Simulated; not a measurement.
Reaction (ligand exchange at the Al–C bond): `CB[CH2][AlH2]` + `C[SiH](N)Cl` → `C[SiH](Cl)[NH][AlH2]` + `CBC`

Calculated with an electronic-structure code (gas phase, PBE0-D4/def2-TZVP geometries, no zero-point term in ΔE). CBS: MP2 limit from def2 TZ/QZ plus the TZ coupled-cluster correction, frozen cores. DFT in def2-TZVPP. B3LYP here is the variant with VWN-RPA as its local correlation; programs differ in this. Each species was taken in one conformer, which may not be the lowest.

(1) Is it downhill or uphill in electronic energy at CCSD(T)/CBS, and by how much? (Estimate.)

(2) What do these levels give: PBE0-D4, B3LYP-D4, B2PLYP, r2SCAN, B3LYP, HF/def2-QZVPP? (An estimate is asked.)

Largest T1 diagnostic among the species: 0.011.

## Answers

(1) The program gave: Downhill: ΔE = -76.6 kJ/mol.

(2) The calculation gave: PBE0-D4 -69.5, B3LYP-D4 -77.9, B2PLYP -79.0, r2SCAN -73.9, B3LYP -77.2, HF/def2-QZVPP -89.6 kJ/mol.

In def2-TZVPP, CCSD(T) changes the Hartree–Fock value by +11.2 kJ/mol (the triples alone add +1.7 kJ/mol) and MP2 changes it by +10.9 kJ/mol.

Wall-clock times of runs on species here: CCSD(T)/def2-TZVPP single point (4 runs), 6 s to 5.4 min each. They ran on 2 to 4 threads of various AMD EPYC and Arm Neoverse processors (where recorded), plus one NVIDIA H100 GPU for one of the runs. Some shared hosts and GPUs; development build.
